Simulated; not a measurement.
The rutherfordium ion Rf12+, configuration [Rn] 5f6 (the NIST ground configuration). Calculated with a radial shooting solver on a logarithmic mesh with Libxc functionals: scalar-relativistic Kohn-Sham, BLYP, spin-unpolarised, spherical densities, finite nucleus; Fermi nuclear charge, rms radius 5.95 fm (estimated from 0.836 A^(1/3) + 0.57 fm).

Normalised radial functions P(r) = r R(r), r in bohr:

r,4f,5s,6p
0.001362,0.0000,0.2727,0.0080
0.001831,0.0000,0.3087,0.0125
0.002461,0.0000,0.3395,0.0197
0.003336,0.0000,0.3584,0.0309
0.004485,0.0000,0.3538,0.0475
0.006029,0.0001,0.3127,0.0716
0.008106,0.0004,0.2206,0.1050
0.0109,0.0011,0.0675,0.1481
0.01477,0.0031,-0.1462,0.1979
0.01986,0.0087,-0.3676,0.2385
0.0267,0.0232,-0.5123,0.2457
0.0359,0.0592,-0.4554,0.1838
0.04826,0.1417,-0.1137,0.0286
0.06489,0.3128,0.4102,-0.1875
0.08794,0.6327,0.7322,-0.3351
0.1182,1.0990,0.3774,-0.2217
0.159,1.6211,-0.5306,0.1604
0.2137,1.9602,-1.0264,0.4604
0.2873,1.8651,-0.2549,0.2219
0.3863,1.3318,1.1533,-0.4211
0.5236,0.6550,1.6967,-0.6256
0.7039,0.2109,1.0788,0.0792
0.9464,0.0392,0.3506,0.9507
1.272,0.0036,0.0550,1.0860
1.711,0.0001,0.0035,0.5896
2.3,0.0000,0.0001,0.1573
3.117,0.0000,0.0000,0.0163
4.191,0.0000,0.0000,0.0006
5.634,0.0000,0.0000,0.0000

4f: eigenvalue -930.71 eV, 0 radial nodes, <r> = 0.284 bohr, 90 % of the charge inside 0.434 bohr. 5s: eigenvalue -761.17 eV, 4 radial nodes at r = 0.0121, 0.0517, 0.135, 0.303 bohr, <r> = 0.521 bohr, 90 % of the charge inside 0.733 bohr. 6p: eigenvalue -220.39 eV, 4 radial nodes at r = 0.0503, 0.142, 0.320, 0.687 bohr, <r> = 1.19 bohr, 90 % of the charge inside 1.66 bohr.

Time and hardware: the calculation behind this needed 0.19 s (wall time) on one thread (processor not recorded).
